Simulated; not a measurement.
Reactions of CH₄AlClFSb (`[F][Al]([SbH2])[CH2]Cl`).

Isolated molecules relaxed with PBE0-D4/def2-TZVP; ΔE leaves out vibrations. CCSD(T)/CBS adds triple-zeta CCSD(T) − MP2 to the extrapolated MP2 energy (def2 sets, frozen cores). This one scheme is used for every species, atoms too. For atomizations the MP2-based limit and the directly extrapolated one differ by several kJ/mol either way, and by 10 to 25 for some Ge, Se and Sn compounds, so smaller differences from it don't rank the levels. No spin–orbit coupling; open shells (•) take unrestricted orbitals. Spin–orbit coupling would lower the free atoms: a little for Al, C, Cl, F. def2 core potentials past Kr. Bonds to Sb are less sure, by a few kJ/mol each and by 10 to 20 or more in all where they break to atoms, as the def2 sets lack core-valence functions. One conformer a species, not always the lowest. Close contacts that the SMILES don't draw, and that count in the energies: Cl···Al 2.49 Å in `[F][Al]([SbH2])[CH2]Cl`; Cl···Al 2.59 Å in `[OH][Al]([F])[CH2]Cl`.

**Question.** Order these by ΔE at CCSD(T)/CBS, lowest first. (Estimate.)
A. `[F][Al]([SbH2])[CH2]Cl` + `CBF` → `CB(F)CCl` + `[F][AlH][SbH2]`
B. `[F][Al]([SbH2])[CH2]Cl` → Al• + C• + Cl• + F• + 4 H• + Sb•
C. `[F][Al]([SbH2])[CH2]Cl` + H₂ → `[F][AlH][SbH2]` + `CCl`
D. `[F][Al]([SbH2])[CH2]Cl` + H₂O → `[OH][Al]([F])[CH2]Cl` + `[SbH3]`

**Answer.** D (-15.2 kcal/mol), C (-2.8 kcal/mol), A (+0.9 kcal/mol), B (+671.2 kcal/mol).

Largest T1 diagnostic: 0.018, for Al•.

Wall times of runs on species here (2 to 10 atoms): PBE0-D4/def2-TZVP relaxation (9 runs), 0.15 to 49 s each; PBE0-D4/def2-TZVP vibrational analysis (8 runs), 0.15 s to 2.7 min each. They ran on 2 to 4 threads of various AMD EPYC, Arm Neoverse and Intel Xeon processors (where recorded). Some hosts were shared, and the program was a development build.
